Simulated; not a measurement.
Species: Sg+. Configuration: [Rn] 5f14 6d3 7s2 (the NIST ground configuration). All-electron calculation, Dirac Kohn-Sham, exchange-only B88, spin-unpolarised, spherical densities, finite nucleus; open shells are shared between the two j in proportion to 2j + 1; Fermi nuclear charge, rms radius 5.97 fm (estimated from 0.836 A^(1/3) + 0.57 fm). Program: a radial shooting solver on a logarithmic mesh with Libxc functionals.

Radial electron density D(r) = 4 pi r^2 rho(r):

r (bohr),D(r) (e/bohr)
0.0007707,38.83
0.0009116,46.95
0.00107,55.91
0.001266,66.67
0.001485,78.22
0.001757,91.63
0.002062,105.4
0.002419,119.9
0.002862,135.3
0.003358,149.5
0.003973,162.8
0.004662,172.9
0.005515,179.9
0.006472,182.2
0.007656,179.9
0.008984,173.8
0.01054,165.8
0.01247,158.1
0.01464,154.9
0.01731,159.1
0.02032,170.8
0.02403,188.5
0.0282,204.5
0.03336,212.2
0.03915,206.8
0.04595,191.8
0.05435,177.0
0.06378,176.1
0.07545,191.9
0.08854,209.7
0.1047,210.0
0.1229,185.9
0.1454,154.1
0.1706,143.5
0.2002,154.9
0.2369,163.1
0.278,143.4
0.3288,102.5
0.3859,72.02
0.4565,62.40
0.5357,62.95
0.6336,58.26
0.7436,47.20
0.8726,35.21
1.032,25.08
1.211,17.62
1.433,11.49
1.682,7.306
1.989,4.548
2.334,3.006
2.761,1.948
3.24,1.187
3.803,0.6218
4.498,0.2540
5.279,0.08483
6.245,0.01997
7.328,0.003654
8.669,0.0004173

D(r) has 5 maxima, at r = 0.00647, 0.0339, 0.0967, 0.231, 0.531 bohr, and minima at 0.0146, 0.0594, 0.168, 0.468 bohr, inside which lie 2.18, 10.65, 30.36, 63.85 electrons.

The run behind this took 0.21 s of wall time on one thread (processor not recorded).
